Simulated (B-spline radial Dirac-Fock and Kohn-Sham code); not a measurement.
How the binding energies of Os²⁺ add up

System: osmium as Os²⁺ in the configuration [Xe] 4f14 5d6, inside a Watson sphere of charge -2 and radius 3 Å (a model of the Madelung potential; inside it an electron's potential energy is raised by 9.6 eV); nuclear rms radius 5.4126 fm (A = 192).

Calculated with a radial B-spline solver, using Dirac-Fock energy differences between relaxed states, corrected for Breit and QED terms. Correlation and solid-state effects are left out. Energies are counted from the vacuum level.

All terms are in eV, carry their sign (relaxation lowers the binding energy) and add up to the binding energy; ⟨r⟩ is the mean radius of the orbital in the initial state.

```csv
subshell,−ε (Koopmans),relaxation,Gaunt,retardation,self-energy,vacuum polarisation,binding energy,⟨r⟩ (bohr)
K,74359.3,-90.37,-275.64,25.32,-163.48,31.94,73887.1,0.018
L1,13096.4,-54.36,-30.41,2.17,-23.86,4.38,12994.3,0.074
L2,12511.8,-58.98,-52.34,5.56,-0.34,0.22,12405.9,0.061
L3,10977.6,-55.64,-35.68,7.66,-1.82,-0.15,10892.0,0.070
M1,3117.6,-30.81,-5.47,0.34,-5.50,0.98,3077.2,0.193
M2,2857.5,-31.90,-9.71,0.90,-0.20,0.05,2816.6,0.183
M3,2518.0,-30.09,-6.29,1.44,-0.46,-0.04,2482.5,0.198
M4,2088.2,-32.95,-4.17,0.37,0.38,-0.05,2051.8,0.174
M5,2015.4,-32.30,-2.80,0.40,0.18,-0.04,1980.8,0.178
N1,698.0,-12.97,-1.10,0.07,-1.34,0.24,682.9,0.432
N2,587.9,-12.82,-2.00,0.19,-0.03,0.01,573.2,0.436
N3,507.2,-11.67,-1.17,0.31,-0.09,-0.01,494.6,0.468
N4,326.4,-11.41,-0.53,0.04,0.09,-0.01,314.5,0.482
N5,311.2,-11.01,-0.25,0.05,0.05,-0.01,300.0,0.493
N6,80.30,-10.10,0.17,-0.05,0.06,-0.01,70.38,0.547
N7,77.31,-9.89,0.28,-0.05,0.05,-0.01,67.69,0.554
O1,115.5,-3.11,-0.16,0.01,-0.24,0.04,112.1,1.023
O2,79.08,-2.68,-0.26,0.02,0.00,0.00,76.17,1.113
O3,66.28,-2.23,-0.12,0.04,-0.01,0.00,63.96,1.206
"O4,5",18.67,-1.08,0.01,0.00,0.01,0.00,17.61,1.705
```

For the deepest level, K (1s), the Breit terms make up -0.339 % of the binding energy, QED -0.178 % and orbital relaxation -0.122 %.

Spin-orbit splittings: 2p 1513.9 eV, 3p 334.1 eV, 3d 70.96 eV, 4p 78.62 eV, 4d 14.54 eV, 4f 2.68 eV, 5p 12.21 eV.
